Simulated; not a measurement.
`CBSCN` and `CBOCN` differ in one element.

PBE0-D4/def2-TZVP geometries, multiplicity 1. Each molecule was computed in one conformer, which needn't be the lowest.

| property | `CBSCN` |
| --- | --- |
| HOMO energy (B3LYP/def2-TZVPP) / eV | -6.81 |
| LUMO energy (PBE/def2-TZVPP) / eV | -1.63 |
| HOMO–LUMO gap (B3LYP/def2-TZVPP) / eV | 5.91 |
| LUMO energy (PBE0/def2-TZVPP) / eV | -0.71 |
| size of the dipole moment (ωB97M-V/def2-TZVPP) / D | 0.59 |
| HOMO–LUMO gap (PBE/def2-TZVPP) / eV | 4.10 |

Problem. What does the change do to each property? (Best estimate.)

Solution. Computed: 
```tsv
property	`CBOCN`	shift
HOMO energy (B3LYP/def2-TZVPP) / eV	-7.18	-0.37
LUMO energy (PBE/def2-TZVPP) / eV	-0.66	0.97
HOMO–LUMO gap (B3LYP/def2-TZVPP) / eV	7.27	1.36
LUMO energy (PBE0/def2-TZVPP) / eV	0.35	1.06
size of the dipole moment (ωB97M-V/def2-TZVPP) / D	2.15	1.56
HOMO–LUMO gap (PBE/def2-TZVPP) / eV	5.26	1.16
```

With PBE0 the HOMO falls by 0.37 eV and the LUMO rises by 1.06 eV, so the gap widens by about 1.43 eV. PBE moves the HOMO by -0.19 eV and ωB97M-V by -0.58 eV. Dipoles are sizes alone; their direction can turn.

B3LYP here is the variant with VWN-RPA as its local correlation; programs differ in this.

Positive LUMOs are unbound, so they and the gaps depend on the basis.

Wall-clock times of runs on species here (13 atoms): PBE0-D4/def2-TZVPP single point (2 runs), 2 to 2.5 s each; wB97M-V/def2-TZVPP single point (2 runs), 8.5 to 9.5 s each; PBE0-D4/def2-TZVP relaxation (2 runs), 41 to 88 s each. They ran on 4 threads of Arm Neoverse V2. The hosts were shared, and the program was a development build.
